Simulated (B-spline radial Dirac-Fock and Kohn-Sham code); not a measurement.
Rn²⁺: non-radiative channels of the N3 vacancy

System: the Rn²⁺ ion, configuration [Xe] 4f14 5d10 6s2 6p4, inside a Watson sphere of charge -2 and radius 2.4 Å (a model of the Madelung potential; inside it an electron's potential energy is raised by 12.0 eV).

The computed values come from a radial B-spline solver: independent-particle rates on relativistic LDA orbitals of the hole state (multipoles up to L = 3, Coulomb Auger matrix elements, transition energies from Dirac-Fock). Kinetic energies are configuration averages from the vacuum level; the two-hole energies are estimated from single-hole states.

| transition | kinetic energy (eV) | width (meV) | share (%) |
| --- | --- | --- | --- |
| N3-N5O1 | 6.02 | 1040 | 11.0 |
| N3-N4O2 | 31.82 | 161 | 1.7 |
| N3-N5O2 | 60.79 | 1090 | 11.5 |
| N3-N4O3 | – | 472 | 5.0 |
| N3-N5O3 | – | 1300 | 13.7 |
| N3-N4O4 | 148.8 | 146 | 1.5 |
| N3-N4O5 | 153.2 | 237 | 2.5 |
| N3-N5O4 | 177.6 | 1040 | 10.9 |
| N3-N5O5 | 182.7 | 1240 | 13.1 |
| N3-N5P1 | 214.1 | 173 | 1.8 |
| N3-N5P2 | 229.4 | 100 | 1.1 |
| N3-N5P3 | 234.6 | 113 | 1.2 |
| N3-N6N7 | 293.0 | 83.0 | 0.9 |
| N3-N7N7 | 300.7 | 45.9 | 0.5 |
| N3-N6O1 | 311.8 | 72.6 | 0.8 |
| N3-N7O1 | 318.6 | 164 | 1.7 |
| N3-N7O2 | 373.5 | 139 | 1.5 |
| N3-N6O3 | – | 474 | 5.0 |
| N3-N7O3 | – | 578 | 6.1 |
| N3-N6O5 | 488.3 | 74.3 | 0.8 |
| N3-N7O5 | 495.2 | 94.3 | 1.0 |
| N3-O3O3 | – | 58.3 | 0.6 |
| N3-O3O4 | – | 63.1 | 0.7 |
| N3-O3O5 | – | 84.6 | 0.9 |

A dash stands for an energy that rests on an unreliable hole state.

Coster-Kronig rates are the weakest part of this model and often come out 1.5 to 2.5 times too large. Channels within a few eV of threshold rest on estimated energies and may be closed in reality. The listed channels hold 95 % of the non-radiative rate. Summed by principal shells, of 9.49 eV in all: NNO 88.5 %, NNP 6.2 %, NOO 3.5 %, NNN 1.4 %, NOP 0.4 %.
